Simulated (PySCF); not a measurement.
C7H15GaO.
SMILES with atom numbers: `[CH2:1]1[CH2:2][CH2:3][O+:4]([GaH2-:5][CH:6]2[CH2:7][CH2:8]2)[CH2:9]1` (hydrogens: H10, H11 on C1; H12, H13 on C2; H14, H15 on C3; H16, H17 on Ga5; H18 on C6; H19, H20 on C7; H21, H22 on C8; H23, H24 on C9)

Level: PBE0/pcSseg-1 in PySCF, non-relativistic, on one gas-phase PBE0-D3(BJ)/def2-SVP geometry that isn't relaxed in the solvent. The solvent is an IEF-PCM continuum (Bondi radii, 1.10 Å for H, scaled by 1.2). The model holds no explicit solvent molecules, cavitation or dispersion. Spin–orbit coupling is left out although an atom past zinc is present.

Gas phase at PBE0/pcSseg-1: HOMO -6.97 eV, LUMO 0.51 eV, dipole 4.35 D.

Task: What does the continuum do to the energy, the frontier levels and the dipole at PBE0/pcSseg-1 in methanol and acetonitrile?

Result: 
```
     solvent      ε  E(solvent) − E(gas) (kcal/mol)  polarisation term (kcal/mol)  distortion of the solute (kcal/mol)  HOMO (eV)  LUMO (eV)  dipole (D)
    methanol  32.61                           -5.33                         -6.18                                 0.85      -7.20       0.45        5.36
acetonitrile  35.69                           -5.36                         -6.21                                 0.85      -7.20       0.45        5.36
```

The polarisation term is half the interaction of the solute with the surface charges that it induces; the rest is the cost of distorting the solute's density. The sum is the electrostatic part of solvation alone. From methanol to acetonitrile the lowering changes by a factor 1.00, Onsager's factor (ε − 1)/(2ε + 1) by 1.00 and ε itself by 1.1.

Task: Which radius a makes the point-dipole formula ΔE = −[(ε − 1)/(2ε + 1)]·μ²/a³ give the value in acetonitrile, with the gas-phase dipole?

Result: μ = 1.712 au and |ΔE| = 0.00854 Eh give a = 2.90 Å; the farthest nucleus lies 4.44 Å from the centroid of the nuclei, so such a sphere wouldn't even hold the nuclei. The formula assumes a rigid point dipole at the centre of a sphere.

Task: Which Hirshfeld charges (PBE0/pcSseg-1) respond most in acetonitrile (means over atoms taken as equivalent)?

Result: 
```
          atoms                     environment  gas (e)  solvent (e)  change
        H16/H17             hydrogen on gallium   -0.164       -0.179  -0.015
             O4     oxygen bonded to 2 C and Ga   -0.066       -0.074  -0.008
            H18                methine hydrogen   +0.024       +0.029  +0.005
H14/H15/H23/H24              methylene hydrogen   +0.050       +0.053  +0.003
        H19/H21              methylene hydrogen   +0.039       +0.043  +0.004
          C7/C8      three-membered-ring carbon   -0.098       -0.101  -0.003
H10/H11/H12/H13              methylene hydrogen   +0.046       +0.049  +0.003
          C1/C2                 ring CH2 carbon   -0.069       -0.067  +0.002
             C6      three-membered-ring carbon   -0.176       -0.175  +0.001
          C3/C9      sp3 carbon bound to oxygen   +0.018       +0.019  +0.001
        H20/H22              methylene hydrogen   +0.038       +0.037  -0.001
            Ga5  gallium bonded to C, O and 2 H   +0.305       +0.305   0.000
```

Task: How do the nuclear quadrupole coupling constants eQVzz/h respond in acetonitrile?

Result: 
| nucleus | Q (barn) | gas (MHz) | solvent (MHz) | η gas | η solvent |
| --- | --- | --- | --- | --- | --- |
| 17O at O4 | -0.0256 | 11.67 | 11.44 | 0.76 | 0.73 |
| 69Ga at Ga5 | 0.171 | 123.54 | 117.89 | 0.04 | 0.09 |

On Arm Neoverse V2, one thread, shared host, this took 58 s of wall time and 1.4 GiB of memory at its peak. This is the whole shielding run at PBE0/pcSseg-1 in acetonitrile, SCF included.
